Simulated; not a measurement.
Species: In2+. Configuration: [Kr] 4d10 5s1.

All-electron calculation, non-relativistic Kohn-Sham, PBE, spin-polarised, spherical densities, point nucleus; open shells are filled with parallel spins first (spin-orbit coupling, left out, can overturn this in heavy ions); relativity is left out, which matters for an element this heavy. Program: a radial shooting solver on a logarithmic mesh with Libxc functionals.

Energy parts (eV):
total: -156226.658
kinetic: 156164.848
electron-nucleus: -370854.525
Hartree: 62687.377
exchange-correlation: -4224.358

Orbitals (lengths in bohr, moments of r in powers of bohr; r(90%) holds 90 % of the orbital's charge):
orbital	occ.	eigenvalue (eV)	r(90%)
1s up	1	-26815.05	0.0552
1s down	1	-26815.02	0.0552
2s up	1	-3941.803	0.207
2s down	1	-3941.793	0.207
2p up	3	-3682.375	0.186
2p down	3	-3682.362	0.186
3s up	1	-759.5338	0.531
3s down	1	-759.5054	0.531
3p up	3	-653.3483	0.529
3p down	3	-653.3202	0.529
3d up	5	-456.6414	0.511
3d down	5	-456.6193	0.511
4s up	1	-128.5454	1.27
4s down	1	-128.4793	1.27
4p up	3	-93.9146	1.38
4p down	3	-93.8232	1.38
4d up	5	-37.4690	1.81
4d down	5	-37.2148	1.79
5s up	1	-23.1222	3.52
5s down	0	-22.0602	3.50

The highest occupied level is 5s up at -23.122 eV. The electron density at the nucleus is 8.272e+04 e/bohr^3.

The calculation behind this took 0.19 s of wall time on one thread (processor not recorded).
